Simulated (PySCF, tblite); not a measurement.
Species: C4H14AlAsO.
Geometry (GFN2-xTB, Å), atoms numbered from 1 in this order:
```xyz
21
C4H14AlAsO angstrom
C     -1.5452    1.7789    0.3870
C     -2.4243    0.5796    0.0579
C     -1.6428   -0.5132   -0.6741
O     -0.6053   -1.0136    0.1123
Al     0.5580   -1.4189    1.2162
As     2.3353   -1.4953   -0.7495
C      2.4108    0.4517   -0.9395
H     -0.6974    1.4583    0.9937
H     -1.1724    2.2410   -0.5255
H     -2.1069    2.5230    0.9456
H     -3.2635    0.8842   -0.5704
H     -2.8191    0.1531    0.9825
H     -2.3194   -1.3351   -0.9390
H     -1.2185   -0.1041   -1.6026
H      0.5705   -2.8626    1.7576
H      1.2718   -0.2569    1.9663
H      1.7045   -1.7711   -2.0790
H      3.6989   -1.7579   -1.3451
H      3.1479    0.8513   -0.2412
H      1.4372    0.8611   -0.6682
H      2.6710    0.7636   -1.9507
```

Jobs on this species (21 atoms, 92 electrons) with PySCF (density fitting) and tblite. Hardware of each: an Arm Neoverse V1 with one thread, on a shared host. The host was shared with other jobs, so the times are rough.

| level and settings | work | basis functions | SCF cycles | wall time |
| --- | --- | --- | --- | --- |
| PBE0/pcSseg-1 | shieldings, charges and field gradients | 220 | ? | ? |
| GFN2-xTB | L-BFGS relaxation | – | – | – |
| GFN2-xTB | Hessian by finite differences | – | – | – |

**Question.** Fill in the missing figures.

**Answer.** 
- PBE0/pcSseg-1; shieldings, charges and field gradients: 54 s, 12 SCF cycles
